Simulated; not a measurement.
Bk XXXVII, configuration [Kr] 4d10 4f14 5s1 (the NIST ground configuration). Calculated with a radial shooting solver on a logarithmic mesh with Libxc functionals: scalar-relativistic Kohn-Sham, PBEsol, spin-polarised, spherical densities, finite nucleus; open shells are filled with parallel spins first (spin-orbit coupling, left out, can overturn this in heavy ions); Fermi nuclear charge, rms radius 5.82 fm (estimated from 0.836 A^(1/3) + 0.57 fm).

Radial electron density D(r) = 4 pi r^2 rho(r):

r (bohr),D(r) (e/bohr),spin D(r)
0.0006681,17.54,0.0251
0.000863,24.34,0.0345
0.001115,33.34,0.0466
0.00144,44.97,0.0617
0.00186,59.48,0.0794
0.002422,77.31,0.0990
0.003129,96.51,0.117
0.004042,115.7,0.128
0.005221,131.8,0.126
0.006744,141.3,0.105
0.008711,141.4,0.0640
0.01125,133.3,0.0180
0.01454,124.7,-0.0000957
0.01878,127.5,0.0506
0.02426,149.2,0.173
0.03158,180.7,0.276
0.0408,192.2,0.208
0.0527,172.1,0.0210
0.06808,151.6,0.0749
0.08794,167.2,0.453
0.1136,185.5,0.427
0.1467,153.2,-0.0193
0.1895,116.5,0.504
0.2448,127.2,0.986
0.3163,121.0,0.0282
0.4086,67.28,0.978
0.532,20.46,2.89
0.6872,3.941,1.73
0.8877,0.4177,0.307
1.147,0.01597,0.0143
1.481,0.0001354,0.000130

D(r) has 4 maxima, at r = 0.00766, 0.0392, 0.112, 0.272 bohr, and minima at 0.0159, 0.0697, 0.199 bohr, inside which lie 1.82, 10.78, 30.65 electrons.

Run time: the run behind this took 0.24 s of wall time on one thread (processor not recorded).
